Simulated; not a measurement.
Species: Ra45+. Configuration: [Kr] 4d7 (the NIST ground configuration). Calculated with a radial shooting solver on a logarithmic mesh with Libxc functionals: non-relativistic Kohn-Sham, PBE, spin-polarised, spherical densities, point nucleus; open shells are filled with parallel spins first (spin-orbit coupling, left out, can overturn this in heavy ions); relativity is left out, which matters for an element this heavy.

Unscreened Slater integrals over Kohn-Sham orbitals (hartree). They are taken over the spin-up orbitals. Empty in this configuration: 5s.

F0(4d,4d): 2.6574
F2(4d,4d): 1.3588
F4(4d,4d): 0.92726
F0(4d,4p): 2.6032
F2(4d,4p): 1.3332
G1(4d,4p): 1.6125
G3(4d,4p): 1.0458
F0(4d,4s): 2.5855
G2(4d,4s): 1.2274
F0(4d,5s): 1.7783
G2(4d,5s): 0.18075
F0(4p,4p): 2.5616
F2(4p,4p): 1.3390
F0(4p,4s): 2.5452
G1(4p,4s): 1.7122
F0(4p,5s): 1.7644
G1(4p,5s): 0.17981
F0(4s,4s): 2.5310
F0(4s,5s): 1.7593
G0(4s,5s): 0.13261
F0(5s,5s): 1.4806

Derived for the open shells (J is the average intra-shell exchange parameter used in DFT+U). 4d: Racah B = F2/49 - 5 F4/441 = 0.01722 hartree, C = 35 F4/441 = 0.07359 hartree, C/B = 4.27, F4/F2 = 0.682, J = (F2 + F4)/14 = 0.1633 hartree.

The run behind this took 0.15 s (wall time) on one thread (processor not recorded).
